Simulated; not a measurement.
Reactions of C$_{3}$H$_{6}$O$_{2}$, SMILES `COC(C)=O`.

Gas-phase electronic energies from the program, PBE0-D4/def2-TZVP geometries. CCSD(T)/CBS adds triple-zeta CCSD(T) − MP2 to the extrapolated MP2 energy (def2 sets, frozen cores). This one scheme is used for every species. DFT in def2-TZVPP. B3LYP here is the variant with VWN-RPA as its local correlation; programs differ in this. No spin–orbit coupling; open shells (•) take unrestricted orbitals. For Se outer-core shells are correlated without core-valence functions, which leaves a few kJ/mol of doubt a bond. Scalar relativity is left out up to krypton. Each species was taken in one conformer, which may not be the lowest.

```csv
reaction,CCSD(T)/CBS(def2) (eV)
`COC(C)=O` + `NB(N)O` → `COB(N)N` + `COC=O`,0.85
`COC(C)=O` + `C[SeH]` → `C[Se]C(C)=O` + CH₃OH,0.45
`COC(C)=O` + `C#CCO` → `C#CCOC(=O)OC` + CH₄,-0.22
`COC(C)=O` + `[CH3]`• → `[CH2]OC(C)=O`• + CH₄,-0.21
`COC(C)=O` + `C=C(F)[SeH]` → `C/C=C(\F)[SeH]` + `CC(=O)O`,?
`COC(C)=O` + `C[SiH2]O` → `C[SiH2]OC(C)=O` + CH₃OH,0.18
`COC(C)=O` + `O[SiH](O)N[SiH2]F` → `CN([SiH2]F)[SiH](O)O` + `CC(=O)O`,?
`COC(C)=O` + `O=C1CCCN1` → `CN1CCCC1=O` + `COC=O`,0.40
```

Task: Fill in the missing values. (Estimate.)

Result: Computed: `COC(C)=O` + `C=C(F)[SeH]` → `C/C=C(\F)[SeH]` + `CC(=O)O`: -0.56 eV; `COC(C)=O` + `O[SiH](O)N[SiH2]F` → `CN([SiH2]F)[SiH](O)O` + `CC(=O)O`: +0.03 eV.

Largest T1 diagnostic: 0.017, for `[CH2]OC(C)=O`•.

Wall times of runs on species here (4 to 16 atoms): PBE0-D4/def2-TZVPP single point (21 runs), 0.25 to 15 s each on 2 to 4 threads, plus one NVIDIA H100 GPU for 5 of the runs; PBE0-D4/def2-TZVP vibrational analysis (15 runs), 1.7 s to 3.6 min each on 2 to 4 threads, plus one NVIDIA H100 GPU for one of the runs. They ran on various AMD EPYC and Arm Neoverse processors (where recorded). Some hosts and some GPUs were shared with other jobs. The program was a development build.
